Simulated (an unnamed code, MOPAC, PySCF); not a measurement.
adamantane-like cage (HGe)3(cyclopentylGe)O6, neutral singlet in the gas phase. 

Cartesian coordinates (Å):
```xyz
27

Ge    -0.7067    -0.1450    -0.1854
Ge    -0.5793    -2.3094    -2.3203
Ge    -2.7660    -0.2200    -2.4203
Ge    -2.8026    -2.3457    -0.2678
O      0.2854    -1.2145    -1.2240
O     -1.7650     0.7460    -1.3165
O     -1.7999    -1.2464     0.7012
O     -3.7217    -1.3078    -1.3846
O     -1.6714    -3.2656    -1.2893
O     -1.6370    -1.2720    -3.3079
H      0.3443    -3.1743    -3.1591
H     -3.6290     0.6250    -3.3398
H     -3.6950    -3.2401     0.5737
C      0.4044     0.9523     0.9265
C      1.4126     1.7874     0.1292
C      2.4580     2.2013     1.1787
C      2.3722     1.1465     2.3069
C      1.3038     0.1362     1.8612
H     -0.2578     1.6111     1.5143
H      1.8785     1.1536    -0.6436
H      0.9509     2.6412    -0.3876
H      2.2256     3.2027     1.5720
H      3.4642     2.2649     0.7389
H      2.0684     1.6221     3.2521
H      3.3373     0.6556     2.5003
H      0.7553    -0.3192     2.6985
H      1.7701    -0.6858     1.2928
```
Charge 0, spin multiplicity 1.

All levels are single points at this geometry (PBE0-D3(BJ)/def2-SVP); Pople sets use spherical d functions. Orbital energies aren't observables, and empty levels follow the basis.

HF/STO-3G in PySCF gives gap (eV) = 16.75.

Question: Estimate the gap (eV) from each of these levels: B3LYP-D3(BJ)/def2-SVP in the unnamed code; PBE-D3(BJ)/def2-SVP in the unnamed code; AM1 in MOPAC; PM3 in MOPAC; PM6 in MOPAC.

Answer: 
| level | gap (eV) |
|---|---|
| B3LYP-D3(BJ)/def2-SVP in the unnamed code | 8.02 |
| PBE-D3(BJ)/def2-SVP in the unnamed code | 5.91 |
| AM1 in MOPAC | 10.14 |
| PM3 in MOPAC | 9.92 |
| PM6 in MOPAC | 10.58 |
